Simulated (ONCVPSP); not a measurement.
**Building the ONCV potential for radium (Ra) (PBEsol, scalar-relativistic).**

radium (Ra), optimised norm-conserving Vanderbilt (ONCV), made with ONCVPSP 4.0.1 (PBEsol, scalar-relativistic). Core [Rn], reference 7s1.75 7p0.25. Waves: 7s: rc 4.00 bohr, ncon 4, nbas 8, qcut 1.7 1/bohr, 2 projectors, debl 3.9 Ha; 7p: rc 4.00 bohr, ncon 4, nbas 9, qcut 2.3 1/bohr, 2 projectors, debl 2.3 Ha; d scattering state at 0.23 Ha: rc 3.05 bohr, ncon 3, nbas 6, qcut 3.6 1/bohr, 2 projectors, debl 2.9 Ha. Local part: polynomial inside 2.85 bohr (lpopt 3, dvloc0 -1 Ha). Core correction: none.

In the d channel the program set the typed energies aside and used 0.050, 2.950 Ha.

All-electron outer shells of the reference configuration (PBEsol, scalar-relativistic, ld1.x):

```tsv
shell	level (eV)	outermost node (bohr)	outermost maximum (bohr)
6p	-16.96	0.98	1.84
7s	-3.51	2.00	4.05
7p	-1.16	2.56	5.67
```

(1) Estimate the cutoffs (Ha) at which the residual kinetic energy of the hardest occupied pseudo-wave falls to 1 and 0.1 mHa per electron.

(2) Does the potential have ghost states?

(3) Which valence shell sets the plane-wave cutoff?

## Answers

(1) 2.0 Ha and 7.7 Ha. The cutoffs count occupied waves only; projector 2 of the s channel, the hardest unoccupied one, needs 17 Ha at the loose tolerance.

(2) No bound ghost flagged; GHOST(+) flagged for s at 111.8 eV.

(3) 7p: 2 Ha for 1 mHa per electron, against 1 Ha for 7s.

Its largest configuration-test error is +0.7 meV (7s2 7p0). 3 of 4 tests not solved or not reliable.

Time and hardware: the ONCVPSP run behind this took 4.2 s (wall time) on one thread (processor not recorded).
